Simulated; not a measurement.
Input (MP2/6-311+G**): The .json file is the Basis Set Exchange's 6-311+G**.

Input:
```yaml
crystal:
  periodic: [false, false, false]
  atoms:
    - {symbol: Ca, position_ang: [0.00000000, 0.00000000, 0.00000000]}
    - {symbol: Cl, position_ang: [0.00000000, 0.00000000, 2.46962058]}
    - {symbol: Cl, position_ang: [-0.00000000, -0.00000000, -2.46962058]}
basis:
  gaussian:
    orbitals: 6-311+G__.json
total_charge: 1
magnetization: {spin_polarized: true, initial_magnetization: 1}
correlation: {method: mp2, electrons: outside_noble_gas}
```

Output:

```
Functional definition: HF
integrals: 0.07 GiB planned
863 factors; integrals over basis functions are off by at most 3.8e-4 eV
mean field: 0.40 GiB planned
mean field evaluation 1: about -43415.8062 eV, gradient 1.7e1 eV
mean field evaluation 2: about -43415.8082 eV, gradient 1.7e1 eV
mean field evaluation 4: about -43417.5724 eV, gradient 1.1e0 eV
mean field evaluation 8: about -43417.5934 eV, gradient 3.1e-2 eV
mean field evaluation 16: about -43417.5934 eV, gradient 5.2e-4 eV
mean field evaluation 32: about -43417.5934 eV, gradient 4.2e-2 eV
mean field evaluation 64: about -43417.7993 eV, gradient 1.3e0 eV
mean field evaluation 96: about -43418.2430 eV, gradient 2.9e0 eV
mean field evaluation 128: about -43418.2209 eV, gradient 2.4e0 eV
mean field evaluation 160: about -43417.8387 eV, gradient 1.2e-1 eV
mean field evaluation 192: about -43417.5882 eV, gradient 3.6e-1 eV
mean field -43418.30015431 eV, -1595.5931006899 hartree, gradient 4.2e-6 eV, S^2 0.755644; 19 other end points of the search recorded, 0 dependent functions left out
19 core orbitals not correlated
reference -43418.30015431 eV, -1595.5931006899 hartree; 8, 7 occupied and 78, 79 virtual orbitals, 863 factors
second order -7.12303934 eV of doubles, -0.00000000 eV of singles
Total energy: -43425.42319365 eV, -1595.8548675574 hartree
```

The dipole moment of an ion depends on the origin.

The geometry given is a B3LYP-D3(BJ)/def2-TZVP minimum of the species of charge 0 and multiplicity 1, not of this state.
